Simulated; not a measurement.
`C=C1[SiH2]S1`. Total charge 0; spin multiplicity 1.

```xyz
8

C     0.099   -1.456   -0.687
C    -0.152   -0.360    0.010
Si    0.089    1.374    0.462
S    -1.292    0.032    1.333
H    -0.434   -2.385   -0.518
H     0.860   -1.447   -1.459
H     1.264    1.786    1.261
H    -0.434    2.455   -0.401
```

Question: List the harmonic frequencies (cm⁻¹, unscaled) at PBE0-D4/def2-TZVP. (An estimate is asked.)

Answer: the program gave: 291, 292, 481, 556, 610, 622, 679, 689, 706, 903, 958, 1063, 1431, 1714, 2252, 2269, 3149, 3236.

Question: Is this a minimum?

Answer: Yes, all 18 modes are real.

Question: Give the ideal-gas thermochemistry at 298.15 K and 1 bar (rigid rotor, harmonic oscillator; point group Cs, symmetry number 1).

Answer: Zero-point energy 131.0 kJ/mol; H(298) − E = 146.4 kJ/mol; entropy 298.7 J/(mol·K), of which translation 164.7, rotation 107.6, vibration 26.4; G(298) − E = 57.3 kJ/mol.

Wall times of runs on this molecule (8 atoms): PBE0-D4/def2-TZVP relaxation, 25 s; PBE0-D4/def2-TZVP vibrational analysis, 2.2 min. They ran on 2 threads of Arm Neoverse V1. The hosts were shared with other jobs. The program was a development build.
